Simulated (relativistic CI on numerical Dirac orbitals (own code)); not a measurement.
Computed by Dirac-Coulomb-Breit CI, separate exchange-only KLI orbitals for each configuration, model QED (radiative potential, 1s self-energy scaled to tabulated hydrogen-like ionisation energies), unscaled Slater integrals (own radial code, finite nucleus).

The strongest absorption lines from the ground level of an ion, among the configurations computed and to levels below about 630 eV (vacuum wavelength in nm, gf): 2.7293 (0.057), 2.7567 (5.5), 2.7647 (0.21), 2.7879 (3.3), 2.9839 (0.79), 3.2431 (0.31), 3.2498 (0.42), 3.2994 (0.39).

Task: Which ion is it?
A. Sg67+
B. Cm57+
C. Md64+
D. Md62+

Result: D. Md62+ has 39 electrons and the ground level 4s²4p⁶4d³ ²D3/2; the strongest line goes to 4s²4p⁶4d²4f ²F°5/2. The pattern of lines fixes the number of electrons, and along that sequence the line energies rise steadily with the charge (about as its square where n changes within one kind of shell, about linearly where n is kept but much faster in heavy ions where fine structure, which grows about as Z⁴, sets the gap, and irregularly where shells cross), which fixes Z. Configurations outside the model, such as inner-shell arrays, can give stronger lines. At this charge energies of transitions that change n are usually good to better than 1 %, and those within a shell (Δn = 0) to a few per cent.

LS names give the leading component of a level, which can be under half, so a name can repeat, a term be missing and a line seem to break the LS rules.

Timing: the calculation behind this needed 2.8 s on one thread of Arm Neoverse N1. The host was shared with other jobs.
